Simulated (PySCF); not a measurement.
Computed vibrations of Tl(CH3)3

Tl(CH3)3 (singlet). PySCF 2.14.0, RKS PBE0, Tl def2-SVP with ECP60, C def2-SVP, H def2-SVP; non-relativistic Hamiltonian with scalar-relativistic core potentials where named; density fitting; no spin-orbit coupling. Central differences of gradients.

```xyz
13

Tl    0.0000    0.0000    0.0000
C     2.2292   -0.0128    0.0000
H     2.5939    0.5191   -0.8913
H     2.5939    0.5191    0.8913
H     2.6217   -1.0384    0.0000
C    -1.1035    1.9370    0.0000
H    -1.7466    1.9869   -0.8913
H    -1.7466    1.9869    0.8913
H    -0.4116    2.7897    0.0000
C    -1.1257   -1.9241    0.0000
H    -0.8474   -2.5060   -0.8913
H    -0.8474   -2.5060    0.8913
H    -2.2101   -1.7513    0.0000
```

Run from Python with OMP_NUM_THREADS=2. Where DIIS fails, smearing, a level shift and second-order steps follow.
It took 90 s on 2 threads of AMD EPYC 9R14 (Zen 4), on a shared host.

**Question.** What are the harmonic wavenumbers and infrared intensities?

**Answer.** Modes are labelled in C3h; negative numbers are unstable modes, those under 60 cm⁻¹ near the noise; a finer grid moves soft modes by up to 10 cm⁻¹.
```tsv
cm⁻¹	km/mol	symmetry
-52	–	e''
-52	–	e''
-52	–	a''
95	5.4	e'
95	5.4	e'
119	1.0	a''
449	0.0	a'
462	52.0	e'
462	52.0	e'
642	0.0	e''
642	0.0	e''
673	0.0	a'
734	56.7	a''
749	78.2	e'
749	78.2	e'
1164	0.3	e'
1164	0.3	e'
1174	0.0	a'
1427	0.8	e'
1427	0.8	e'
1428	0.0	a'
1432	0.0	e''
1432	0.0	e''
1434	7.1	a''
3065	19.0	e'
3065	19.0	e'
3066	0.0	a'
3176	0.0	e''
3176	0.0	e''
3176	17.6	a''
3195	7.5	e'
3195	7.5	e'
3195	0.0	a'
```

**Question.** Is this a minimum?

**Answer.** Probably not: 3 unstable, though so soft as to be near the noise; the lowest moves the atoms so:
```
Tl   0.00  0.00  0.00
C    0.00  0.00 -0.03
H    0.01  0.31  0.16
H   -0.01 -0.31  0.16
H    0.00  0.00 -0.37
C    0.00  0.00 -0.01
H    0.35  0.17 -0.25
H   -0.35 -0.17 -0.25
H    0.00  0.00  0.41
C    0.00  0.00  0.04
H    0.06 -0.06  0.09
H   -0.06  0.06  0.09
H    0.00  0.00 -0.04
```
